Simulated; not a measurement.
Reactions of C₂H₇ClOSi, SMILES `OCC[SiH2]Cl`.

Calculated with an electronic-structure code (gas phase, PBE0-D4/def2-TZVP geometries, no zero-point term in ΔE). CCSD(T)/CBS adds triple-zeta CCSD(T) − MP2 to the extrapolated MP2 energy (def2 sets, frozen cores). This one scheme is used for every species. def2 core potentials past Kr. For Br, Ge, I outer-core shells are correlated without core-valence functions, which leaves a few kJ/mol of doubt a bond. Scalar relativity is left out up to krypton. Each species was taken in one conformer, which may not be the lowest.

Question: Order these by ΔE at CCSD(T)/CBS, lowest first. (Best estimate.)
A. `OCC[SiH2]Cl` + `CN[SiH2]O` → `CN([SiH2]O)[SiH2]Cl` + `CCO`
B. `OCC[SiH2]Cl` + HI → `Cl[SiH2]I` + `CCO`
C. `OCC[SiH2]Cl` + `OCCO` → `OCCOCCO` + `[SiH3]Cl`
D. `OCC[SiH2]Cl` + `[NH2][GeH3]` → `OC[NH][GeH3]` + `C[SiH2]Cl`
E. `OCC[SiH2]Cl` + CH₃SH → `CSCO` + `C[SiH2]Cl`
F. `OCC[SiH2]Cl` + `C=COC(C)C` → `CC(C)O[SiH2]Cl` + `C=CCCO`
G. `OCC[SiH2]Cl` + HBr → `Cl[SiH2]Br` + `CCO`

Answer: F (-30.0 kcal/mol), G (-22.5 kcal/mol), B (-20.4 kcal/mol), A (-16.2 kcal/mol), E (-3.7 kcal/mol), D (+0.6 kcal/mol), C (+17.5 kcal/mol).

Largest T1 diagnostic: 0.012, for `C=COC(C)C`.

Wall times of runs on species here: PBE0-D4/def2-TZVP vibrational analysis (13 runs), 3.5 s to 3.6 min each. They ran on 2 to 4 threads of various AMD EPYC, Arm Neoverse and Intel Xeon processors (where recorded), plus one NVIDIA H100 GPU for one of the runs. Some shared hosts and GPUs; development build.
